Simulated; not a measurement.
Results of a calculation; reference values are marked as such.
All-electron atom: the berkelium ion Bk3+ in [Rn] 5f5.5 7s2 7p0.5 (fractional occupations, a model configuration).

Code: a radial shooting solver on a logarithmic mesh with Libxc functionals. Model: Dirac Kohn-Sham, PBE, spin-unpolarised, spherical densities, point nucleus; open shells fill j = l - 1/2 first.

Energy parts (hartree):
total: -32226.3951
kinetic: 40875.8643
electron-nucleus: -84331.5190
Hartree: 11756.3877
exchange-correlation: -527.1281

Orbitals (lengths in bohr, moments of r in powers of bohr; r(max) is where P^2 peaks):
orbital  occ.  eigenvalue (hartree)    r(max)
1s1/2       2             -4853.045  0.007332
2s1/2       2             -926.4144   0.04463
2p1/2       2             -894.4118   0.03137
2p3/2       4             -710.5819   0.04098
3s1/2       2             -239.1158    0.1264
3p1/2       2             -224.6532    0.1167
3p3/2       4             -181.7015    0.1356
3d3/2       4             -159.4606    0.1039
3d5/2       6             -151.0353    0.1088
4s1/2       2             -64.11176    0.2806
4p1/2       2             -57.51150    0.2762
4p3/2       4             -46.01231    0.3123
4d3/2       4             -35.71441    0.2992
4d5/2       6             -33.64368    0.3094
4f5/2       6             -20.08507    0.2598
4f7/2       8             -19.52145    0.2642
5s1/2       2             -15.93599    0.5747
5p1/2       2             -13.27323    0.5883
5p3/2       4             -10.36562    0.6608
5d3/2       4              -6.48669    0.7031
5d5/2       6              -6.04841    0.7259
5f5/2     5.5              -1.80350    0.8637
5f7/2       0              -1.73683    0.8790
6s1/2       2              -3.55201     1.189
6p1/2       2              -2.71202     1.278
6p3/2       4              -2.16043     1.454
7s1/2       2              -1.04982     2.625
7p1/2     0.5              -0.83084     2.960
7p3/2       0              -0.72648     3.325

The highest occupied level is 7p1/2 at -22.608 eV. The configuration is held as typed, so some empty levels lie below it. Summed over all electrons, <r^2> = 64.84 bohr^2, which gives a Langevin (diamagnetic) susceptibility term of -51.4 x 10^-6 cm^3/mol.

The calculation behind this took 0.18 s on one thread (processor not recorded).
